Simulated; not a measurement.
Consider the isomerisation: `CO[CH](C)[AlH2]` → `[CH3][Al]([CH3])[CH2]O`.

Isolated molecules relaxed with PBE0-D4/def2-TZVP; ΔE leaves out vibrations. CCSD(T)/CBS adds triple-zeta CCSD(T) − MP2 to the extrapolated MP2 energy (def2 sets, frozen cores). Functionals use def2-TZVPP. B3LYP here is the variant with VWN-RPA as its local correlation; programs differ in this. HSE06 is defined as in plane-wave codes. Each species was taken in one conformer, which may not be the lowest.

```json
{"level": "revPBE-D4", "ΔE (kJ/mol)": "-115.1", "difference from CCSD(T)/CBS": "10.0"}
{"level": "BLYP-D4", "ΔE (kJ/mol)": "-116.6", "difference from CCSD(T)/CBS": "8.5"}
{"level": "r2SCAN0-D4", "ΔE (kJ/mol)": "-126.7", "difference from CCSD(T)/CBS": "-1.6"}
{"level": "HSE06-D4", "ΔE (kJ/mol)": "-123.2", "difference from CCSD(T)/CBS": "1.9"}
{"level": "CAM-B3LYP-D4", "ΔE (kJ/mol)": "-116.8", "difference from CCSD(T)/CBS": "8.3"}
{"level": "B2PLYP", "ΔE (kJ/mol)": "-123.4", "difference from CCSD(T)/CBS": "1.7"}
{"level": "revPBE", "ΔE (kJ/mol)": "-129.4", "difference from CCSD(T)/CBS": "-4.3"}
{"level": "PBE0", "ΔE (kJ/mol)": "-125.2", "difference from CCSD(T)/CBS": "-0.1"}
{"level": "B3LYP", "ΔE (kJ/mol)": "-123.5", "difference from CCSD(T)/CBS": "1.6"}
{"level": "HSE06", "ΔE (kJ/mol)": "-125.3", "difference from CCSD(T)/CBS": "-0.2"}
{"level": "HF/def2-SVP", "ΔE (kJ/mol)": "-88.6", "difference from CCSD(T)/CBS": "36.5"}
{"level": "CCSD(T)/def2-SVP", "ΔE (kJ/mol)": "-84.6", "difference from CCSD(T)/CBS": "40.5"}
{"level": "HF/def2-TZVPP", "ΔE (kJ/mol)": "-105.8", "difference from CCSD(T)/CBS": "19.3"}
{"level": "SCS-MP2/def2-TZVPP", "ΔE (kJ/mol)": "-117.1", "difference from CCSD(T)/CBS": "8.0"}
{"level": "HF/def2-QZVPP", "ΔE (kJ/mol)": "-106.1", "difference from CCSD(T)/CBS": "19.0"}
{"level": "CCSD/CBS(def2)", "ΔE (kJ/mol)": "-125.0", "difference from CCSD(T)/CBS": "0.1"}
{"level": "CCSD(T)/CBS", "ΔE (kJ/mol)": "-125.1", "difference from CCSD(T)/CBS": "0"}
```

Largest T1 diagnostic among the species: 0.011.

Leaving LDA and LC-ωPBE aside and taking each functional with its dispersion term where it has one, the values, not all of them listed here, spread over 21.5 kJ/mol, from r2SCAN-D4 to B97M-V. LDA lies +12.2 kJ/mol from PBE without D4. At CCSD(T), def2-SVP lies +40.5 kJ/mol from the extrapolated value and def2-TZVPP +5.6 kJ/mol.

CCSD(T)/CBS has its own doubt, a few kJ/mol and more with outer-core shells, so smaller differences from it don't rank the levels.

Wall-clock times of runs on species here (14 atoms): revPBE-D4/def2-TZVPP single point (2 runs), 1.3 to 3 s each; LC-wPBE/def2-TZVPP single point (2 runs), 1.9 to 4.1 s each; r2SCAN0-D4/def2-TZVPP single point (2 runs), 2.8 to 5.5 s each; CCSD(T)/def2-SVP single point (2 runs), 3.8 to 6.5 s each; MP2/def2-QZVPP single point (2 runs), 19 to 36 s each; PBE0-D4/def2-TZVP vibrational analysis (2 runs), 2 to 4.5 min each. They ran on 4 threads of Intel Xeon Platinum 8259CL or Intel Xeon Platinum 8581C. The hosts were shared with other jobs. The program was a development build.
